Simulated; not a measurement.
`[AlH2][CH2][AlH2]` + `C[Si](O)(F)F` → `C[Si](F)(F)[O][AlH2]` + `[CH3][AlH2]`  (ligand exchange at the Al–C bond)

Isolated molecules relaxed with PBE0-D4/def2-TZVP; ΔE leaves out vibrations. CCSD(T)/CBS adds triple-zeta CCSD(T) − MP2 to the extrapolated MP2 energy (def2 sets, frozen cores). This one scheme is used for every species. One conformer a species, not always the lowest.

```
               species  CCSD(T)/CBS(def2) energy (Eh)
   `[AlH2][CH2][AlH2]`                     -525.66758
        `C[Si](O)(F)F`                     -604.51944
`C[Si](F)(F)[O][AlH2]`                     -847.18209
         `[CH3][AlH2]`                     -283.05813
```

Task: Work out ΔE.

Result: ΔE = (-847.18209) + (-283.05813) − (-525.66758) − (-604.51944) = -0.05320 Eh = -139.7 kJ/mol.

Largest T1 diagnostic among the species: 0.012.

From PBE to PBE0 (25 % exact exchange), in def2-TZVPP and without D4, ΔE moves by −4.4 kJ/mol. In def2-TZVPP, CCSD(T) changes the Hartree–Fock value by +20.0 kJ/mol (the triples alone add +3.6 kJ/mol) and MP2 changes it by +19.2 kJ/mol.

Wall times of runs on species here (7 to 11 atoms): PBE0-D4/def2-TZVPP single point (4 runs), 1.2 to 2.4 s each; PBE0-D4/def2-TZVP vibrational analysis (3 runs), 36 to 80 s each. They ran on 2 to 4 threads of various AMD EPYC and Arm Neoverse processors (where recorded). Some hosts were shared, so the times are rough. The program was a development build.
